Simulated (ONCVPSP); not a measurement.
## Logarithmic derivatives: Cm (Z = 96), ONCV

```
Element                 : curium
Generator               : ONCVPSP 4.0.1
Type                    : optimised norm-conserving Vanderbilt (ONCV)
Functional              : BLYP
Relativity              : scalar-relativistic
Frozen core             : [Xe] 4f14 5d10
Valence charge          : 18
Reference configuration : 5f7 6s2 6p6 6d1 7s2
Partial waves           : 6s+7s: rc 2.10 bohr, ncon 4, nbas 9, qcut 7.1 1/bohr, 3 projectors, debl 3.7 Ha; 6p: rc 2.00 bohr, ncon 4, nbas 7, qcut 5.5 1/bohr, 2 projectors, debl 0.9 Ha; 6d: rc 4.00 bohr, ncon 4, nbas 8, qcut 4.1 1/bohr, 2 projectors, debl 3.4 Ha; 5f: rc 1.30 bohr, ncon 3, nbas 8, qcut 13.3 1/bohr, 2 projectors, debl 1.1 Ha
Local potential         : polynomial inside 1.00 bohr (lpopt 5, dvloc0 0 Ha)
Core correction         : Teter function, fcfact 3.25, rcfact 1.7
```

In the p channel the program set the typed energies aside and used -0.946, 0.250 Ha.

The phase is arctan(r·R′/R) of the radial function R(r), unwrapped; energies in Ha, scanned from -4 to 5 Ha. A pole is an energy at which the radial function vanishes at the test radius. The pseudo phase is shifted by a multiple of π to meet the all-electron one at the reference energy, and phase errors are pseudo minus all-electron; the curves can meet again beyond the range given. Levels narrower than the energy grid can be missing from the lists of poles.

```
channel  radius (bohr)  reference energy (Ha)  poles, all-electron           poles, pseudo  unbroken range about the reference energy with phases within 0.05 rad  phase error 1 Ha above the reference energy (rad)
      s           2.13                  -0.16          -1.75, 4.50             -1.75, 4.50                                                        the whole range                                             +0.000
      p           2.03                  -0.95                 0.04                    0.04                                                        the whole range                                             -0.000
      d           4.06                  -0.07     0.06, 1.40, 3.61  0.06, 1.46, 3.62, 4.74                                                              below 0.5                                             +0.015
      f           1.32                  -0.24                 1.66                    1.66                                                        the whole range                                             +0.000
```

Note: ghosts flagged at negative energy: s at -423.9 eV, p at -126.5 eV; GHOST(+) flagged for d at 383.7 eV, s at 406.5 eV. A true bound ghost makes a file unfit for plane-wave use.

Phases in the p channel:

```tsv
E (Ha)	all-electron	pseudo
-3.98	1.302	1.302
-3.50	1.263	1.263
-3.02	1.202	1.202
-2.54	1.093	1.093
-2.06	0.837	0.837
-1.58	-0.012	-0.012
-1.10	-1.062	-1.062
-0.62	-1.395	-1.395
-0.14	-1.534	-1.534
0.34	-1.621	-1.621
0.82	-1.694	-1.694
1.30	-1.774	-1.774
1.78	-1.886	-1.886
2.26	-2.096	-2.099
2.74	-2.654	-2.672
3.22	-3.718	-3.748
3.70	-4.230	-4.247
4.18	-4.422	-4.434
4.66	-4.518	-4.529
```

Timing: the ONCVPSP run behind this took 7.9 s of wall time on one thread (processor not recorded).
